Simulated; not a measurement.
Consider the substitution at a C–O bond: `CCC(=O)OC(=O)CC` + NH₃ → `CCC(N)=O` + `CCC(=O)O`.

Isolated molecules relaxed with PBE0-D4/def2-TZVP; ΔE leaves out vibrations. CCSD(T)/CBS adds triple-zeta CCSD(T) − MP2 to the extrapolated MP2 energy (def2 sets, frozen cores). This one scheme is used for every species. Each species was taken in one conformer, which may not be the lowest.

```
          species  CCSD(T)/CBS(def2) energy (Eh)
`CCC(=O)OC(=O)CC`                     -459.87279
              NH₃                      -56.50880
       `CCC(N)=O`                     -248.26562
       `CCC(=O)O`                     -268.13670
```

(1) Work out ΔE.

Largest T1 diagnostic among the species: 0.014.

Answers

(1) ΔE = (-248.26562) + (-268.13670) − (-459.87279) − (-56.50880) = -0.02073 Eh = -13.0 kcal/mol.

In def2-TZVPP, CCSD(T) changes the Hartree–Fock value by +2.9 kcal/mol (the triples alone add +0.7 kcal/mol) and MP2 changes it by +2.3 kcal/mol. From r2SCAN to r2SCAN0 (25 % exact exchange), in def2-TZVPP and without D4, ΔE moves by −0.8 kcal/mol.

Wall-clock times of runs on species here: PBE0-D4/def2-TZVP vibrational analysis (3 runs), 7.5 s to 2.3 min each. They ran on 2 to 4 threads of AMD EPYC 7R13 or Arm Neoverse V1. Shared hosts; development build.
